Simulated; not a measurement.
`NC1=C[SiH2]O1`. Charge 0, multiplicity 1. The structure was optimised at the PBE0-D4/def2-TZVP level. It is one conformer, not always the lowest.

```xyz
10

N    -0.997   -1.008    1.236
C    -0.294   -0.272    0.347
C    -0.616    0.428   -0.777
Si    1.136    0.867   -0.775
O     1.043   -0.139    0.625
H    -1.910   -1.323    0.964
H    -0.465   -1.621    1.830
H    -1.573    0.533   -1.257
H     2.079    0.303   -1.775
H     1.597    2.233   -0.418
```

Problem. What is the dipole moment at r2SCAN/def2-TZVPP? (Best estimate.)

Solution. The program gave: 2.13 D, with components (-1.50, -1.47, 0.36) D in this frame, pointing from negative to positive charge.

Problem. And with PBE, B3LYP, ωB97M-V? (Estimate.)

Solution. The program gave: PBE 2.12 D, B3LYP 2.04 D, ωB97M-V 2.05 D.

Problem. Give the Mulliken charges with r2SCAN, B3LYP, ωB97M-V in def2-TZVPP. (An estimate is asked.)

Solution. The program gave:
```
atom  r2SCAN  B3LYP  ωB97M-V
  N1   -0.32  -0.28    -0.24
  C2    0.48   0.39     0.41
  C3   -0.54  -0.46    -0.48
 Si4    0.59   0.52     0.46
  O5   -0.44  -0.43    -0.43
  H6    0.18   0.17     0.14
  H7    0.19   0.17     0.15
  H8    0.07   0.09     0.10
  H9   -0.10  -0.09    -0.05
 H10   -0.09  -0.09    -0.05
```

B3LYP here is the variant with VWN-RPA as its local correlation; programs differ in this.

Wall times of runs on this molecule (10 atoms): PBE0-D4/def2-TZVPP single point, 2.9 s; B97M-V/def2-TZVPP single point, 5.5 s; wB97M-V/def2-TZVPP single point, 8.5 s; PBE0-D4/def2-TZVP relaxation, 22 s; PBE0-D4/def2-TZVP vibrational analysis, 2.3 min. They ran on 4 threads of virtual AMD Turin. The hosts were shared with other jobs. The program was a development build.
